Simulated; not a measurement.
Results of a calculation; reference values are marked as such.
All-electron atom: Am1.25+ in [Rn] 5f5.75 6d1 7s1 (fractional occupations, a model configuration). Code: a radial shooting solver on a logarithmic mesh with Libxc functionals. Model: Dirac Kohn-Sham, BLYP, spin-unpolarised, spherical densities, finite nucleus; open shells are shared between the two j in proportion to 2j + 1; Fermi nuclear charge, rms radius 5.9048 fm.

Normalised radial functions P(r) = r R(r) (large component), r in bohr:

```
   r/bohr * 6p1/2, o 5f5/2, + 7s1/2 (the largest magnitude, 0.923, reaches the edge; | marks zero, & curves that meet)
 0.001594                             o&
 0.002556                             o&
  0.00413                             o&
 0.006621                             o+*
  0.01062                             o+  *
  0.01702                             &    *
   0.0275                           + o    *
  0.04409                           + |o*
  0.07069                        *    |+ o
   0.1133                       *     |  +   o
   0.1831                           + |      *      o
   0.2936                          +  |     *    o
   0.4707               *      o      |     +
   0.7547   o                       +*|
     1.22    o               +        |                          *
    1.955                o            |       +           *
    3.135                         o   |   *             +
    5.026                            o*         +
    8.122                             &+
```

6p1/2: eigenvalue -42.741 eV, 4 radial nodes at r = 0.0495, 0.147, 0.340, 0.764 bohr, <r> = 1.53 bohr, 90 % of the charge inside 2.20 bohr. 5f5/2: eigenvalue -15.677 eV, 1 radial node at r = 0.406 bohr, <r> = 1.24 bohr, 90 % of the charge inside 1.99 bohr. 7s1/2: eigenvalue -11.492 eV, 6 radial nodes at r = 0.0145, 0.0602, 0.155, 0.338, 0.712, 1.63 bohr, <r> = 3.50 bohr, 90 % of the charge inside 5.02 bohr.

The calculation behind this took 0.2 s (wall time) on one thread (processor not recorded).
